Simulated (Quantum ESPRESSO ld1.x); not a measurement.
Question: Fm24+, configuration [Xe] 4f14 5d8. All-electron calculation, Dirac Kohn-Sham, PBEsol, spin-unpolarised, spherical densities, point nucleus; open shells are shared between the two j in proportion to 2j + 1. Program: ld1.x of Quantum ESPRESSO 7.5. Some entries of the table are withheld. Estimate them.

| orbital | occ. | eigenvalue (eV) | <1/r> (bohr^-1) | r(max) (bohr) |
|---|---|---|---|---|
| 1s1/2 | 2 | (1) | 144.9 | 0.0069 |
| 2s1/2 | 2 | -28099.9 | 37.35 | (2) |
| 2p1/2 | 2 | -27170.5 | 37.15 | 0.030 |
| 2p3/2 | 4 | -21317.2 | 25.11 | 0.040 |
| 3s1/2 | 2 | -7719.00 | 13.41 | 0.120 |
| 3p1/2 | 2 | -7300.09 | 13.27 | 0.111 |
| 3p3/2 | 4 | -5920.67 | 10.08 | 0.130 |
| 3d3/2 | 4 | -5286.69 | 9.980 | (3) |
| 3d5/2 | 6 | -5022.11 | 9.399 | (4) |
| 4s1/2 | 2 | -2485.08 | 5.763 | 0.266 |
| 4p1/2 | 2 | -2292.56 | 5.641 | 0.262 |
| 4p3/2 | 4 | -1915.01 | 4.545 | 0.300 |
| 4d3/2 | 4 | -1618.15 | 4.377 | 0.286 |
| 4d5/2 | 6 | -1550.92 | 4.173 | 0.295 |
| 4f5/2 | 6 | -1160.86 | 3.944 | 0.245 |
| 4f7/2 | 8 | -1141.98 | 3.868 | 0.251 |
| 5s1/2 | 2 | -995.887 | 2.695 | 0.537 |
| 5p1/2 | 2 | -914.450 | 2.593 | 0.546 |
| 5p3/2 | 4 | -806.390 | 2.201 | 0.611 |
| 5d3/2 | 3.2 | -684.390 | 2.043 | 0.636 |
| 5d5/2 | 4.8 | -666.254 | 1.973 | 0.656 |

Answer: 
(1) 1s1/2 eigenvalue (eV): -143126
(2) 2s1/2 r(max) (bohr): 0.042
(3) 3d3/2 r(max) (bohr): 0.100
(4) 3d5/2 r(max) (bohr): 0.105

Timing: the calculation behind this needed 0.72 s on one thread (processor not recorded).
